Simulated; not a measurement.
Correlation energies from several functionals, in hartree. Species: Tb4+ [Xe] 4f7; Pb4+ [Xe] 4f14 5d10; Pd [Kr] 4d10; Ra [Rn] 7s2. Calculated with a radial shooting solver on a logarithmic mesh with Libxc functionals: non-relativistic Kohn-Sham, LDA (Slater exchange, Perdew-Wang correlation), spin-polarised, spherical densities, point nucleus. Every spin shell is full or empty, so the densities are truly spherical. Functionals are evaluated on that one density, not self-consistently.

functional,Tb4+,Pb4+,Pd,Ra
PW92,-6.2279,-8.3676,-4.3410,-9.1831
PZ,-6.2207,-8.3748,-4.3389,-9.1943
Chachiyo,-6.1461,-8.2794,-4.2817,-9.0857
LYP,-3.2442,-4.3245,-2.3160,-4.7569
PW91,-3.8248,-5.2861,-2.6061,-5.8186
AM05,-5.8393,-7.8950,-4.0369,-8.6624
TPSS,-3.5460,-4.9234,-2.4146,-5.4243
revTPSS,-3.5789,-4.9601,-2.4454,-5.4724
SCAN,-3.5696,-4.9297,-2.4197,-5.4710
r2SCAN,-3.5870,-4.9440,-2.4333,-5.4914
Tao-Mo,-3.4506,-4.8185,-2.3279,-5.3074

Timing: 4 timed runs behind this needed 0.3 to 0.42 s of wall time each, on one thread (processor not recorded).
